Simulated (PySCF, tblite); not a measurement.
Isomers of C3H10OSi4. Level: GFN2-xTB in tblite, geometry and Hessian alike; calculated harmonic values, unscaled, isolated species. Against measured fundamentals such values can be off by several per cent, at times by over 20. Modes of hydrogen on silicon can be 10 to 20 % off. One conformer each.

Electronic energies: PBE0/pcSseg-1 single points on the GFN2-xTB geometries (PySCF, gas phase).

```csv
SMILES,"electronic energy, lowest = 0 (kJ/mol)"
C#C[Si@H]1[SiH2][Si@@H](OC)[SiH2]1,124.3
C=C[Si]1(C=O)[SiH2][SiH2][SiH2]1,120.5
C=C[Si@H]1[SiH2][Si@H](C=O)[SiH2]1,118.4
C=C(C=O)[SiH]1[SiH2][SiH2][SiH2]1,69.0
C=C[Si@H]1[SiH2][Si@@H](C=O)[SiH2]1,113.0
C#C[Si@@H]1[SiH2][SiH2][Si@H]1OC,123.0
C#C[Si@@H]1[SiH2][SiH2]C[Si@@H]1O,0.0
```

**Question.** How do GFN2-xTB zero-point energies change the relative energies?

**Answer.** 
```json
{"SMILES": "C#C[Si@@H]1[SiH2][SiH2]C[Si@@H]1O", "ZPE (kJ/mol)": "285.1", "of it from modes above 1550 cm⁻¹": "168.6", "electronic (kJ/mol)": "0.0", "with ZPE, lowest = 0 (kJ/mol)": "0.0", "lowest mode (cm⁻¹)": "29", "rings": "1"}
{"SMILES": "C=C(C=O)[SiH]1[SiH2][SiH2][SiH2]1", "ZPE (kJ/mol)": "278.6", "of it from modes above 1550 cm⁻¹": "163.0", "electronic (kJ/mol)": "69.0", "with ZPE, lowest = 0 (kJ/mol)": "62.4", "lowest mode (cm⁻¹)": "47", "rings": "1"}
{"SMILES": "C=C[Si@H]1[SiH2][Si@@H](C=O)[SiH2]1", "ZPE (kJ/mol)": "282.6", "of it from modes above 1550 cm⁻¹": "168.4", "electronic (kJ/mol)": "113.0", "with ZPE, lowest = 0 (kJ/mol)": "110.4", "lowest mode (cm⁻¹)": "41", "rings": "1"}
{"SMILES": "C=C[Si@H]1[SiH2][Si@H](C=O)[SiH2]1", "ZPE (kJ/mol)": "282.5", "of it from modes above 1550 cm⁻¹": "168.6", "electronic (kJ/mol)": "118.4", "with ZPE, lowest = 0 (kJ/mol)": "115.8", "lowest mode (cm⁻¹)": "22", "rings": "1"}
{"SMILES": "C=C[Si]1(C=O)[SiH2][SiH2][SiH2]1", "ZPE (kJ/mol)": "282.0", "of it from modes above 1550 cm⁻¹": "169.1", "electronic (kJ/mol)": "120.5", "with ZPE, lowest = 0 (kJ/mol)": "117.4", "lowest mode (cm⁻¹)": "29", "rings": "1"}
{"SMILES": "C#C[Si@@H]1[SiH2][SiH2][Si@H]1OC", "ZPE (kJ/mol)": "284.4", "of it from modes above 1550 cm⁻¹": "162.7", "electronic (kJ/mol)": "123.0", "with ZPE, lowest = 0 (kJ/mol)": "122.3", "lowest mode (cm⁻¹)": "37", "rings": "1"}
{"SMILES": "C#C[Si@H]1[SiH2][Si@@H](OC)[SiH2]1", "ZPE (kJ/mol)": "284.5", "of it from modes above 1550 cm⁻¹": "162.6", "electronic (kJ/mol)": "124.3", "with ZPE, lowest = 0 (kJ/mol)": "123.7", "lowest mode (cm⁻¹)": "25", "rings": "1"}
```

The zero-point energies span 6.5 kJ/mol, from `C=C(C=O)[SiH]1[SiH2][SiH2][SiH2]1` to `C#C[Si@@H]1[SiH2][SiH2]C[Si@@H]1O`. The order is unchanged.

**Question.** And how do the electronic energies of GFN2-xTB itself compare?

**Answer.** `C#C[Si@@H]1[SiH2][SiH2]C[Si@@H]1O` 0.0; `C=C(C=O)[SiH]1[SiH2][SiH2][SiH2]1` 105.0; `C=C[Si@H]1[SiH2][Si@@H](C=O)[SiH2]1` 188.1; `C=C[Si@H]1[SiH2][Si@H](C=O)[SiH2]1` 189.8; `C=C[Si]1(C=O)[SiH2][SiH2][SiH2]1` 188.2; `C#C[Si@@H]1[SiH2][SiH2][Si@H]1OC` 58.4; `C#C[Si@H]1[SiH2][Si@@H](OC)[SiH2]1` 59.9 kJ/mol, lowest = 0. Against the energies above, taken from the same isomer `C#C[Si@@H]1[SiH2][SiH2]C[Si@@H]1O`, the largest difference is 75.1 kJ/mol.

**Question.** What do entropy and thermal enthalpy add at 298.15 K and 1 bar (rigid rotor, harmonic oscillator, one conformer each)?

**Answer.** 
```
                             SMILES  point group  symmetry number  S (J/(mol K))  H − H(0) (kJ/mol)  ZPE + H − H(0) − TS (kJ/mol)
  C#C[Si@@H]1[SiH2][SiH2]C[Si@@H]1O           C1                1          484.2              38.77                         179.5
  C=C(C=O)[SiH]1[SiH2][SiH2][SiH2]1           Cs                1          472.1              38.01                         175.8
C=C[Si@H]1[SiH2][Si@@H](C=O)[SiH2]1           Cs                1          497.6              39.86                         174.1
   C#C[Si@@H]1[SiH2][SiH2][Si@H]1OC           C1                1          499.7              40.61                         176.1
 C#C[Si@H]1[SiH2][Si@@H](OC)[SiH2]1           C1                1          501.6              40.61                         175.6
```

Not tabulated: `C=C[Si@H]1[SiH2][Si@H](C=O)[SiH2]1` (lowest mode only 22 cm⁻¹); `C=C[Si]1(C=O)[SiH2][SiH2][SiH2]1` (point group not settled).

Wall times with 18 atoms in the input: PBE0/pcSseg-1 NMR shielding in PySCF (7 runs), 42 s to 2.8 min each. They ran on one thread of various Intel Xeon processors. The times give a sense of scale. The hosts were shared, so the times are rough.
